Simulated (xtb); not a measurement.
xtb input (GFN1-xTB):

```bash
xtb mol.xyz --gfn 1 --sp --chrg 0 --uhf 1
```
mol.xyz:
```
10

C     -1.40916793     0.00647897    -0.08550346
C     -0.72694938    -1.29038233    -0.07665507
C      0.57325830    -1.43639741    -0.00128586
C      1.32129525    -0.12588958     0.07715747
S      0.03029492     1.19687383     0.03195150
H     -1.96385016     0.19460360    -1.00497534
H     -2.07165256     0.14999280     0.76831717
H      1.10380043    -2.37958149     0.00723926
H      1.89444389    -0.04116540     1.00193854
H      2.00192215     0.00331125    -0.76602208
```

Output:

```
           -------------------------------------------------
          |                Calculation Setup                |
           -------------------------------------------------

           -------------------------------------------------
          |                 G F N 1 - x T B                 |
           -------------------------------------------------

        Reference                      10.1021/acs.jctc.7b00118
      * Hamiltonian:
        H0-scaling (s, p, d)           1.850000    2.250000    2.000000
        zeta-weighting                 0.000000
      * Dispersion:
        s8                             2.400000
        a1                             0.630000
        a2                             5.000000
        s9                             0.000000
      * Repulsion:
        kExp                           1.500000
        rExp                           1.000000
      * Coulomb:
        alpha                          2.000000
        third order                    atomic
        anisotropic                    false
      * Halogen bond correction:
        rad-scale                      1.300000
        damping                        0.440000

          ...................................................
          :                      SETUP                      :
          :.................................................:
          :  # basis functions                  36          :
          :  # atomic orbitals                  35          :
          :  # shells                           21          :
          :  # electrons                        27          :
          :  # halogen bonds                     0          :
          :  max. iterations                   250          :
          :  Hamiltonian                  GFN1-xTB          :
          :  restarted?                      false          :
          :  GBSA solvation                  false          :
          :  PC potential                    false          :
          :  electronic temp.          300.0000000     K    :
          :  accuracy                    1.0000000          :
          :  -> integral cutoff          0.2500000E+02      :
          :  -> integral neglect         0.1000000E-07      :
          :  -> SCF convergence          0.1000000E-05 Eh   :
          :  -> wf. convergence          0.2000000E-04 e    :
          :  Broyden damping             0.4000000          :
          :  net charge                          0          :
          :  unpaired electrons                  1          :
          ...................................................

 iter      E             dE          RMSdq      gap      omega  full diag
   1    -14.8860042 -0.148860E+02  0.819E+00    3.75       0.0  T
   2    -14.9004276 -0.144234E-01  0.500E+00    3.76       1.0  T
   3    -14.8992285  0.119910E-02  0.593E-01    3.79       1.0  T
   4    -14.9016914 -0.246288E-02  0.176E-01    3.79       1.0  T
   5    -14.9018754 -0.184018E-03  0.199E-02    3.77       1.6  T
   6    -14.9018787 -0.337164E-05  0.334E-03    3.78       9.5  T
   7    -14.9018788 -0.835414E-07  0.847E-04    3.78      37.3  T
   8    -14.9018788 -0.333202E-08  0.260E-04    3.78     121.7  T
   9    -14.9018788 -0.191699E-09  0.437E-05    3.78     723.6  T
  10    -14.9018788 -0.189004E-11  0.167E-05    3.78    1891.8  T

   *** convergence criteria satisfied after 10 iterations ***

         #    Occupation            Energy/Eh            Energy/eV
      -------------------------------------------------------------
         1        2.0000           -0.8606900             -23.4206
       ...           ...                  ...                  ...
         8        2.0000           -0.5314938             -14.4627
         9        2.0000           -0.5047181             -13.7341
        10        2.0000           -0.4939398             -13.4408
        11        2.0000           -0.4731266             -12.8744
        12        2.0000           -0.4324932             -11.7687
        13        2.0000           -0.3921289             -10.6704
        14        1.0000           -0.3684858             -10.0270 (HOMO)
        15                         -0.2296904              -6.2502 (LUMO)
        16                         -0.1959345              -5.3316
        17                         -0.1607731              -4.3749
        18                         -0.1072755              -2.9191
        19                         -0.1001246              -2.7245
       ...                                ...                  ...
        35                          0.6464098              17.5897
      -------------------------------------------------------------
                  HL-Gap            0.1387953 Eh            3.7768 eV
             Fermi-level           -0.3396977 Eh           -9.2436 eV

 SCC (total)                   0 d,  0 h,  0 min,  0.010 sec
 SCC setup                      ...        0 min,  0.000 sec (  1.622%)
 Dispersion                     ...        0 min,  0.000 sec (  0.902%)
 classical contributions        ...        0 min,  0.000 sec (  0.348%)
 integral evaluation            ...        0 min,  0.002 sec ( 24.211%)
 iterations                     ...        0 min,  0.003 sec ( 31.250%)
 molecular gradient             ...        0 min,  0.004 sec ( 37.761%)
 printout                       ...        0 min,  0.000 sec (  3.719%)

         :::::::::::::::::::::::::::::::::::::::::::::::::::::
         ::                     SUMMARY                     ::
         :::::::::::::::::::::::::::::::::::::::::::::::::::::
         :: total energy             -14.724333556779 Eh    ::
         :: gradient norm              0.019892586508 Eh/a0 ::
         :: HOMO-LUMO gap              3.776813528651 eV    ::
         ::.................................................::
         :: SCC energy               -14.901878836931 Eh    ::
         :: -> electrostatic           0.003879289789 Eh    ::
         :: repulsion energy           0.181275139623 Eh    ::
         :: dispersion energy         -0.003729859471 Eh    ::
         :: halogen bond corr.         0.000000000000 Eh    ::
         :: add. restraining           0.000000000000 Eh    ::
         :: total charge              -0.000000000000 e     ::
         :::::::::::::::::::::::::::::::::::::::::::::::::::::

           -------------------------------------------------
          |                Property Printout                |
           -------------------------------------------------

    * Orbital Energies and Occupations

         #    Occupation            Energy/Eh            Energy/eV
      -------------------------------------------------------------
         1        2.0000           -0.8606900             -23.4206
         2        2.0000           -0.6543272             -17.8051
         3        2.0000           -0.6422177             -17.4756
         4        2.0000           -0.6177923             -16.8110
         5        2.0000           -0.5776600             -15.7189
         6        2.0000           -0.5531097             -15.0509
         7        2.0000           -0.5413071             -14.7297
         8        2.0000           -0.5314938             -14.4627
         9        2.0000           -0.5047181             -13.7341
        10        2.0000           -0.4939398             -13.4408
        11        2.0000           -0.4731266             -12.8744
        12        2.0000           -0.4324932             -11.7687
        13        2.0000           -0.3921289             -10.6704
        14        1.0000           -0.3684858             -10.0270 (HOMO)
        15                         -0.2296904              -6.2502 (LUMO)
        16                         -0.1959345              -5.3316
Note: The following floating-point exceptions are signalling: IEEE_DENORMAL
normal termination of xtb
        17                         -0.1607731              -4.3749
        18                         -0.1072755              -2.9191
        19                         -0.1001246              -2.7245
        20                         -0.0884175              -2.4060
        21                         -0.0710725              -1.9340
        22                         -0.0669728              -1.8224
        23                         -0.0275989              -0.7510
        24                         -0.0241154              -0.6562
        25                         -0.0163180              -0.4440
       ...                                ...                  ...
        35                          0.6464098              17.5897
      -------------------------------------------------------------
                  HL-Gap            0.1387953 Eh            3.7768 eV
             Fermi-level           -0.3396977 Eh           -9.2436 eV

  Mulliken/CM5 charges         n(s)   n(p)   n(d)
     1C     0.02965 -0.05653   1.041  2.930  0.000
     2C    -0.05858 -0.06832   1.217  2.842  0.000
     3C    -0.04710 -0.10171   1.062  2.985  0.000
     4C     0.02841 -0.05942   1.039  2.932  0.000
     5S    -0.12165 -0.16147   1.942  4.183 -0.003
     6H     0.03308  0.08883   0.967  0.000  0.000
     7H     0.03308  0.08883   0.967  0.000  0.000
     8H     0.03697  0.09223   0.963  0.000  0.000
     9H     0.03307  0.08878   0.967  0.000  0.000
    10H     0.03307  0.08878   0.967  0.000  0.000

Wiberg/Mayer (AO) data.
largest (>0.10) Wiberg bond orders for each atom

 ---------------------------------------------------------------------------
     #   Z sym  total        # sym  WBO       # sym  WBO       # sym  WBO
 ---------------------------------------------------------------------------
     1   6 C    3.983 --     2 C    1.108     7 H    0.968     6 H    0.968
                             5 S    0.889
     2   6 C    3.344 --     3 C    1.982     1 C    1.108     5 S    0.103
     3   6 C    3.988 --     2 C    1.982     4 C    0.972     8 H    0.963
     4   6 C    3.982 --     3 C    0.972     9 H    0.972    10 H    0.972
                             5 S    0.971
     5  16 S    2.035 --     4 C    0.971     1 C    0.889     2 C    0.103
     6   1 H    1.025 --     1 C    0.968
     7   1 H    1.025 --     1 C    0.968
     8   1 H    1.009 --     3 C    0.963
     9   1 H    1.018 --     4 C    0.972
    10   1 H    1.018 --     4 C    0.972
 ---------------------------------------------------------------------------

Topologies differ in total number of bonds
Writing topology from bond orders to xtbtopo.mol

 dipole moment from electron density (au)
     X       Y       Z
   0.1851  -0.1555   0.0073  total (Debye):    0.615

           -------------------------------------------------
          | TOTAL ENERGY              -14.724333556779 Eh   |
          | GRADIENT NORM               0.019892586508 Eh/α |
          | HOMO-LUMO GAP               3.776813528651 eV   |
           -------------------------------------------------

------------------------------------------------------------------------
------------------------------------------------------------------------
 total:
 SCF:
```
